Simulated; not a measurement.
Tl (SMILES [Tl]), doublet (core potentials on Tl).

The input:
Input:
```yaml
crystal:
  periodic: [false, false, false]
  atoms:
    - {symbol: Tl, position_ang: [0.00000000, 0.00000000, 0.00000000]}
basis:
  gaussian:
    orbitals: def2-SV_P_.json
hamiltonian:
  xc: hf
magnetization: {spin_polarized: true, initial_magnetization: 1}
```
The basis file holds def2-SV(P) in the JSON format of the Basis Set Exchange.

Task: What is the computed <S^2> (HF/def2-SV(P))?

Result: 0.758

Task: Give the number of basis functions at the level HF/def2-SV(P).

Result: 26

Task: What is the computed total energy (HF/def2-SV(P))?

Result: -171.513399 Ha
